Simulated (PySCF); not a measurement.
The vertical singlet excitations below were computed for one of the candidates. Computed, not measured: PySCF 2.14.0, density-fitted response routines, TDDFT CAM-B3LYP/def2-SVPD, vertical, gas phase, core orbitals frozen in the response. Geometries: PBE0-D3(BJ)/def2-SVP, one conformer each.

| state | E (eV) | f | main configurations (H = HOMO, L = LUMO) |
| --- | --- | --- | --- |
| S1 | 7.57 | 0.014 | H→L (58%), H→L+1 (28%) |
| S2 | 8.42 | 0.028 | H→L+3 (38%), H→L+2 (30%), H→L+1 (16%) |
| S3 | 8.66 | 0.012 | H-1→L (74%) |
| S4 | 8.71 | 0.024 | H→L+3 (29%), H→L+2 (22%), H→L (18%) |
| S5 | 8.82 | 0.032 | H→L+4 (54%), H→L+6 (13%), H→L (10%) |
| S6 | 8.96 | 0.0004 | H→L+2 (28%), H→L+5 (25%), H→L+1 (17%) |
| S7 | 9.00 | 0.0036 | H-2→L (47%), H-1→L+1 (17%), H-2→L+1 (14%) |
| S8 | 9.35 | 0.017 | H-1→L+2 (37%), H-1→L+3 (18%), H-1→L+1 (15%) |
| S9 | 9.56 | 0.0070 | H→L+7 (22%), H→L+4 (18%), H→L+6 (13%) |
| S10 | 9.65 | 0.011 | H→L+5 (33%), H→L+9 (21%), H→L+7 (19%) |

Orbital energies (eV): HOMO-3 -11.74, HOMO-2 -10.83, HOMO-1 -10.47, HOMO -9.31, LUMO 1.25, LUMO+1 1.69, LUMO+2 2.15.

**Question.** Which candidate is it? All have the formula C4H8F2O2.
A. `COCC(F)(F)OC`
B. `CO[C@@H](F)[C@@H](F)OC`
C. `FCC(F)(OC)OC`
D. `CC(OCF)OCF`

**Answer.** A. Its S1, at 7.57 eV, is the lowest among the candidates; the nearest of the others has S1 at 8.06 eV. S1 is HOMO→LUMO (58%), HOMO→LUMO+1 (28%). Löwdin shares by element: HOMO oxygen 56% or more, carbon 20% or more, hydrogen 7% or more (atoms not listed hold the other 18%); LUMO carbon 45% (atoms not listed hold the other 55%). At the same level the other candidates give, for their lowest levels:
- `COC(F)(CF)OC`: 8.06 eV (f 0.002); 8.47 eV (f 0.012); 8.88 eV (f 0.015); 9.03 eV (f 0.022); 9.07 eV (f 0.016); T1 7.91 eV; HOMO -9.82, LUMO 1.23 eV
- `CO[C@@H](F)[C@@H](F)OC`: 8.39 eV (f 0.036); 8.39 eV (f 0.002); 9.09 eV (f 0.003); 9.10 eV (f 0.018); 9.21 eV (f 0.000); T1 8.17 eV; HOMO -10.09, LUMO 1.41 eV
- `CC(OCF)OCF`: 8.55 eV (f 0.011); 8.97 eV (f 0.024); 9.07 eV (f 0.035); 9.17 eV (f 0.012); 9.32 eV (f 0.004); T1 8.37 eV; HOMO -10.19, LUMO 1.29 eV

Conformer computed: `[CH3:1][O:2][CH2:3][C:4]([F:5])([F:6])[O:7][CH3:8]`: C1–O2–C3–C4 -77°, O2–C3–C4–F5 -49°, C3–C4–O7–C8 179°.
Triplets come from the Tamm–Dancoff approximation.

Without π bonds the low states are Rydberg-like; a valence basis with one diffuse set may place them up to an eV too high.

Timing: 4 timed runs behind this (TDDFT CAM-B3LYP/def2-SVPD; inputs of 16 atoms) took 2.5 to 11 min of wall time each, on one thread of Arm Neoverse N1 or Arm Neoverse V2. The hosts were shared, so the times are rough.
